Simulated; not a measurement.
Reactions of `C[CH2][AlH][SH]`.

Gas-phase electronic energies from the program, PBE0-D4/def2-TZVP geometries. CCSD(T)/CBS adds triple-zeta CCSD(T) − MP2 to the extrapolated MP2 energy (def2 sets, frozen cores). This one scheme is used for every species. Elements past krypton have def2 core potentials. For Au, Br, Ge, Se outer-core shells are correlated without core-valence functions, which leaves a few kJ/mol of doubt a bond. Scalar relativity is left out up to krypton. One conformer a species, not always the lowest.

**Question.** Order these by ΔE at CCSD(T)/CBS, lowest first. (An estimate is asked.)
A. `C[CH2][AlH][SH]` + `CCC(=O)O` → `CCOC(=O)CC` + `[AlH2][SH]`
B. `C[CH2][AlH][SH]` + `OB(O)O` → `CCOB(O)O` + `[AlH2][SH]`
C. `C[CH2][AlH][SH]` + `B[SeH]` → `B[Se][CH2][AlH][SH]` + CH₄
D. `C[CH2][AlH][SH]` + H₂O → `C[CH2][AlH][OH]` + H₂S
E. `C[CH2][AlH][SH]` + HBr → `C[CH2][AlH][Br]` + H₂S
F. `C[CH2][AlH][SH]` + `C=[N][GeH3]` → `C=[N][AlH][CH2]C` + `[SH][GeH3]`
G. `C[CH2][AlH][SH]` + `[OH][Au]` → `C[O][Au]` + `[CH3][AlH][SH]`
H. `C[CH2][AlH][SH]` + H₂ → `[CH3][AlH][SH]` + CH₄

**Answer.** H (-84.0 kJ/mol), E (-50.7 kJ/mol), C (-40.4 kJ/mol), D (-14.2 kJ/mol), F (+3.2 kJ/mol), G (+41.8 kJ/mol), A (+61.6 kJ/mol), B (+73.0 kJ/mol).

Largest T1 diagnostic: 0.033, for `C[O][Au]`, so its coupled-cluster energy is less sure.

Wall-clock times of runs on species here: PBE0-D4/def2-TZVP vibrational analysis (17 runs), 0.15 s to 6.4 min each. They ran on 2 to 4 threads of various AMD EPYC, Arm Neoverse and Intel Xeon processors (where recorded). Some shared hosts; development build.
